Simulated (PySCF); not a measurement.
CHBrF2: calculation against experiment

**Measured values to compare with.**

NIST CCCBDB Release 22 (SRD 101), experimental dipoles lists, for the gas: dipole moment (dielectric constant and refractivity) 1.5 D.

The results are set against them at the end.

Compound: CHBrF2.
Numbering: `[F:1][CH:2]([F:3])[Br:4]` (hydrogens: H5 on C2)

Geometry (PBE0-D3(BJ)/def2-TZVP, Å), atoms numbered from 1 in this order:
```xyz
5
CHBrF2 angstrom
F     -0.5413    1.1167   -0.5554
C     -0.1298    0.0014    0.0459
F     -0.6784   -1.0415   -0.5759
Br     1.8016   -0.1199   -0.0493
H     -0.4185    0.0094    1.0968
```

The PySCF runs (gas phase, on this PBE0-D3(BJ)/def2-TZVP geometry; no spin–orbit coupling):

| level | job | basis functions | wall time |
| --- | --- | --- | --- |
| PBE0-D3(BJ)/def2-TZVP, grid level 2 | geometry optimisation from a GFN2-xTB start shaken at random | 147 | 52 s |
| B97-2/pcSseg-2 | shieldings | 185 | 18 s |
| KT3/pcSseg-2 | shieldings | 185 | 23 s |
| PBE0/pcSseg-2 | shieldings, charges and field gradients | 185 | 20 s |
| wB97X-D/pcSseg-2 | shieldings | 185 | 24 s |
| CAM-B3LYP/aug-cc-pVTZ | 10 singlets by full TDDFT, 4 Tamm–Dancoff triplets, polarisability | 220 | 37 s |
| PBE0/aug-cc-pVTZ | 10 singlets by full TDDFT, 4 Tamm–Dancoff triplets, polarisability, dynamic polarisability | 220 | 37 s |
| wB97X-D/aug-cc-pVTZ | 10 singlets by full TDDFT, 4 Tamm–Dancoff triplets, polarisability, ΔSCF ions | 220 | 83 s |

Hardware: Arm Neoverse N1, one thread, on a shared host.

Results beside the measurements:

**Dipole moment.** Measured: 1.5 D (NIST CCCBDB Release 22 (SRD 101), experimental dipoles).

| level | computed (D) | computed − measured (D) | % (from the printed values) |
| --- | --- | --- | --- |
| PBE0-D3(BJ)/def2-TZVP | 1.37 | -0.13 | -9 |
| B97-2/pcSseg-2 | 1.40 | -0.10 | -7 |
| KT3/pcSseg-2 | 1.32 | -0.18 | -12 |
| PBE0/pcSseg-2 | 1.41 | -0.09 | -6 |
| wB97X-D/pcSseg-2 | 1.42 | -0.08 | -5 |
| CAM-B3LYP/aug-cc-pVTZ | 1.41 | -0.09 | -6 |
| PBE0/aug-cc-pVTZ | 1.37 | -0.13 | -9 |
| wB97X-D/aug-cc-pVTZ | 1.38 | -0.12 | -8 |

Closest is wB97X-D/pcSseg-2 (-0.08 D), furthest KT3/pcSseg-2 (-0.18 D); one molecule doesn't rank methods. All 8 levels lie below the measurement. The computed dipoles belong to one fixed geometry; measured ones are averaged over vibrations unless marked μe. Magnitudes are compared, not signs.

No measured geometry was used, and the causes of the misses weren't examined.
